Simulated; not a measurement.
All-electron atom: Am LV in [Kr] 4d5. All-electron calculation, Dirac Kohn-Sham, relativistic LDA (MacDonald-Vosko exchange, VWN5 correlation), spin-unpolarised, spherical densities, finite nucleus; open shells fill j = l - 1/2 first; Fermi nuclear charge, rms radius 5.9048 fm. Program: a radial shooting solver on a logarithmic mesh with Libxc functionals.

Unscreened Slater integrals over Kohn-Sham orbitals (hartree). Large and small components are both included.

\begin{tabular}{lr}
integral & value \\ \hline
F0(4d5/2,4d5/2) & 3.0032 \\
F2(4d5/2,4d5/2) & 1.5206 \\
F4(4d5/2,4d5/2) & 1.0366 \\
F0(4d5/2,4d3/2) & 3.0405 \\
F2(4d5/2,4d3/2) & 1.5345 \\
G2(4d5/2,4d3/2) & 1.5194 \\
G4(4d5/2,4d3/2) & 1.0364 \\
F0(4d5/2,4p3/2) & 2.9664 \\
F2(4d5/2,4p3/2) & 1.5030 \\
G1(4d5/2,4p3/2) & 1.8355 \\
G3(4d5/2,4p3/2) & 1.1843 \\
F0(4d5/2,4p1/2) & 3.1059 \\
G3(4d5/2,4p1/2) & 1.2450 \\
F0(4d3/2,4d3/2) & 3.0800 \\
F2(4d3/2,4d3/2) & 1.5523 \\
F0(4d3/2,4p3/2) & 3.0016 \\
F2(4d3/2,4p3/2) & 1.5117 \\
G1(4d3/2,4p3/2) & 1.8095 \\
G3(4d3/2,4p3/2) & 1.1727 \\
F0(4d3/2,4p1/2) & 3.1487 \\
G1(4d3/2,4p1/2) & 2.0090 \\
F0(4p3/2,4p3/2) & 2.9416 \\
F2(4p3/2,4p3/2) & 1.5156 \\
F0(4p3/2,4p1/2) & 3.0725 \\
G2(4p3/2,4p1/2) & 1.4828 \\
F0(4p1/2,4p1/2) & 3.2344 \\
\end{tabular}

Time and hardware: the run behind this took 0.1 s of wall time on one thread (processor not recorded).
